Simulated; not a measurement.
Born–Oppenheimer molecular dynamics of Cl$_{3}$FH$_{3}$NSi (9 atoms, charge 0, multiplicity 1). It starts from a rough guess of a transition structure, not a stationary point.

Computed with an electronic-structure code, UKS BLYP-D4/STO-3G.

```json
{
  "ensemble": "NVE (velocity Verlet)",
  "time step": "0.5 fs",
  "steps asked": "150",
  "starting velocities drawn for": "100 K",
  "seed": "530236"
}
```

Frames 5 fs apart, positions in Å, forces in eV/Å.

Velocities at 15.0 fs (Å/ps):

```
Si 6.21 -14.37 4.65
F 0.39 7.21 -1.63
Cl -1.09 -1.10 -8.30
Cl -4.25 2.47 8.03
Cl 2.58 4.25 -1.59
H -2.22 -16.03 7.79
N -3.69 5.53 -2.32
H -13.99 2.93 -3.56
H -16.20 3.17 -5.40
```

```xyz
9
Properties=species:S:1:pos:R:3:forces:R:3 time_fs=15.0 energy_less_start_eV=-0.777 T=957
Si -0.466 0.502 -0.185 -1.39 2.55 -1.06
F -1.259 -1.047 0.086 -0.93 -1.56 0.38
Cl -1.269 0.455 -2.209 0.19 0.06 0.14
Cl -1.707 1.343 1.380 0.23 0.08 -0.03
Cl 0.857 2.264 -0.509 -0.25 -0.49 0.19
H -0.130 -1.450 0.382 -0.01 0.75 -0.40
N 0.854 -0.638 0.279 3.62 -1.14 0.86
H 1.379 -0.370 1.232 -0.50 -0.60 -2.10
H 1.580 -0.825 -0.556 -0.98 0.35 2.02
9
Properties=species:S:1:pos:R:3:forces:R:3 time_fs=20.0 energy_less_start_eV=-0.350 T=487
Si -0.444 0.447 -0.168 -2.66 6.12 -2.04
F -1.264 -1.024 0.081 -1.25 -2.62 0.57
Cl -1.273 0.449 -2.249 0.52 -0.03 0.88
Cl -1.727 1.355 1.419 0.77 -0.34 -0.61
Cl 0.869 2.282 -0.516 -0.54 -1.03 0.31
H -0.139 -1.422 0.367 0.10 0.23 -0.17
N 0.855 -0.625 0.274 -0.75 -2.16 0.65
H 1.341 -0.388 1.118 1.66 0.48 2.25
H 1.503 -0.801 -0.470 2.14 -0.65 -1.84
9
Properties=species:S:1:pos:R:3:forces:R:3 time_fs=25.0 energy_less_start_eV=-0.365 T=502
Si -0.443 0.442 -0.168 -2.55 6.30 -2.00
F -1.284 -1.032 0.083 -0.37 -1.81 0.39
Cl -1.274 0.444 -2.284 0.64 -0.04 1.23
Cl -1.742 1.365 1.455 1.02 -0.53 -0.94
Cl 0.877 2.294 -0.522 -0.67 -1.18 0.34
H -0.121 -1.371 0.324 0.12 -1.10 0.44
N 0.877 -0.646 0.283 4.67 -1.34 0.65
H 1.484 -0.386 1.182 -1.31 -0.58 -1.44
H 1.647 -0.847 -0.502 -1.54 0.28 1.33
9
Properties=species:S:1:pos:R:3:forces:R:3 time_fs=30.0 energy_less_start_eV=-0.664 T=831
Si -0.463 0.487 -0.184 -1.25 2.06 -0.70
F -1.308 -1.064 0.090 1.39 -0.70 0.34
Cl -1.271 0.438 -2.310 0.63 0.04 1.36
Cl -1.750 1.371 1.484 1.08 -0.52 -1.14
Cl 0.881 2.299 -0.524 -0.67 -1.09 0.32
H -0.078 -1.486 0.357 0.02 1.04 -0.11
N 0.950 -0.691 0.300 -3.40 -0.72 -0.25
H 1.479 -0.457 1.138 0.84 0.37 1.88
H 1.635 -0.883 -0.425 1.36 -0.48 -1.70
9
Properties=species:S:1:pos:R:3:forces:R:3 time_fs=35.0 energy_less_start_eV=-0.611 T=773
Si -0.494 0.551 -0.206 -0.82 -0.68 0.08
F -1.315 -1.103 0.101 2.08 1.01 0.09
Cl -1.263 0.432 -2.327 0.53 0.18 1.30
Cl -1.750 1.374 1.505 1.01 -0.40 -1.22
Cl 0.880 2.296 -0.525 -0.60 -0.80 0.25
H -0.029 -1.429 0.378 -0.14 0.12 -0.18
N 0.993 -0.747 0.316 -0.10 0.75 -0.19
H 1.525 -0.513 1.268 -0.76 -0.51 -1.79
H 1.727 -0.968 -0.497 -1.20 0.34 1.66
9
Properties=species:S:1:pos:R:3:forces:R:3 time_fs=40.0 energy_less_start_eV=-0.448 T=591
Si -0.533 0.611 -0.228 -0.44 -2.17 0.58
F -1.296 -1.130 0.113 1.82 2.04 -0.21
Cl -1.252 0.428 -2.335 0.37 0.28 1.13
Cl -1.744 1.374 1.518 0.86 -0.26 -1.22
Cl 0.875 2.287 -0.524 -0.49 -0.49 0.19
H -0.017 -1.344 0.358 -0.35 -0.97 -0.02
N 1.017 -0.791 0.326 -3.68 1.78 -0.63
H 1.499 -0.634 1.212 0.77 0.34 1.60
H 1.703 -1.031 -0.388 1.15 -0.53 -1.42
9
Properties=species:S:1:pos:R:3:forces:R:3 time_fs=45.0 energy_less_start_eV=-0.343 T=477
Si -0.574 0.652 -0.245 0.68 -3.24 1.11
F -1.257 -1.132 0.122 0.25 1.81 -0.48
Cl -1.238 0.426 -2.336 0.14 0.27 0.93
Cl -1.732 1.373 1.523 0.62 -0.18 -1.16
Cl 0.867 2.275 -0.522 -0.42 -0.18 0.12
H -0.062 -1.438 0.335 0.59 0.38 0.09
N 0.998 -0.810 0.328 0.41 0.39 -0.18
H 1.537 -0.713 1.294 -0.94 0.03 -1.51
H 1.767 -1.139 -0.407 -1.32 0.73 1.09
9
Properties=species:S:1:pos:R:3:forces:R:3 time_fs=50.0 energy_less_start_eV=-0.359 T=492
Si -0.611 0.665 -0.252 1.01 -3.85 1.33
F -1.213 -1.112 0.126 -1.09 1.76 -0.68
Cl -1.224 0.425 -2.330 -0.04 0.29 0.56
Cl -1.716 1.370 1.520 0.37 0.00 -0.91
Cl 0.856 2.262 -0.518 -0.38 -0.15 0.12
H 0.003 -1.461 0.330 0.06 0.62 0.07
N 0.970 -0.816 0.323 -1.35 1.17 -0.55
H 1.458 -0.766 1.231 0.46 0.36 1.32
H 1.682 -1.155 -0.338 0.97 -0.19 -1.25
9
Properties=species:S:1:pos:R:3:forces:R:3 time_fs=55.0 energy_less_start_eV=-0.422 T=562
Si -0.638 0.647 -0.249 1.62 -3.13 1.11
F -1.183 -1.069 0.121 -2.54 1.29 -0.67
Cl -1.210 0.426 -2.321 -0.20 0.24 0.24
Cl -1.697 1.367 1.510 0.10 0.13 -0.57
Cl 0.842 2.248 -0.514 -0.42 -0.17 0.12
H 0.025 -1.414 0.341 -0.64 -0.52 -0.05
N 0.938 -0.802 0.312 3.08 1.38 0.10
H 1.410 -0.750 1.298 -0.26 0.14 -1.28
H 1.684 -1.153 -0.410 -0.74 0.63 0.99
9
Properties=species:S:1:pos:R:3:forces:R:3 time_fs=60.0 energy_less_start_eV=-0.616 T=776
Si -0.651 0.603 -0.236 2.83 -0.98 0.53
F -1.185 -1.012 0.108 -3.36 -0.64 -0.26
Cl -1.197 0.429 -2.309 -0.31 0.14 0.06
Cl -1.678 1.365 1.497 -0.14 0.17 -0.25
Cl 0.825 2.232 -0.510 -0.47 -0.18 0.12
H -0.041 -1.430 0.338 1.30 0.70 -0.16
N 0.937 -0.764 0.300 -1.25 0.53 -0.13
H 1.374 -0.684 1.244 0.66 0.28 0.48
H 1.650 -1.062 -0.400 0.73 -0.02 -0.40
9
Properties=species:S:1:pos:R:3:forces:R:3 time_fs=65.0 energy_less_start_eV=-0.762 T=939
Si -0.642 0.550 -0.219 2.36 1.57 -0.32
F -1.227 -0.962 0.091 -2.04 -2.25 0.23
Cl -1.186 0.433 -2.298 -0.28 0.13 -0.18
Cl -1.659 1.365 1.482 -0.25 0.36 0.11
Cl 0.806 2.215 -0.504 -0.33 -0.21 0.14
H 0.088 -1.374 0.312 -0.95 -1.33 0.27
N 0.931 -0.712 0.286 2.87 1.61 -0.01
H 1.438 -0.570 1.232 -0.58 -0.12 -0.70
H 1.710 -0.961 -0.425 -0.80 0.23 0.47
9
Properties=species:S:1:pos:R:3:forces:R:3 time_fs=70.0 energy_less_start_eV=-0.811 T=991
Si -0.612 0.510 -0.204 1.76 2.52 -0.73
F -1.296 -0.941 0.078 -0.88 -3.16 0.56
Cl -1.177 0.438 -2.288 -0.19 0.08 -0.25
Cl -1.642 1.366 1.468 -0.26 0.41 0.32
Cl 0.784 2.197 -0.497 -0.02 0.04 0.10
H 0.132 -1.474 0.330 0.67 1.15 0.03
N 0.949 -0.642 0.271 -0.79 -0.96 -0.03
H 1.453 -0.451 1.187 -0.15 -0.08 0.11
H 1.708 -0.832 -0.449 -0.14 0.00 -0.11
```

Of the whole run (75 fs, mean temperature of the second half 670 K): The conserved energy stayed within 0.61 meV per atom of its start (net change -0.55 meV per atom), so the integration is sound. The system heated up, since it started high on the potential surface and ran downhill. A run of 0.075 ps of so small a system gives no equilibrium averages. The orbitals stay closed-shell, which can raise the energy where a bond breaks towards radicals; this wasn't checked here. Limits of this set-up: minimal basis.

The run took 18 min on 1 thread of Arm Neoverse N1 (shared host), peak memory 0.14 GiB.
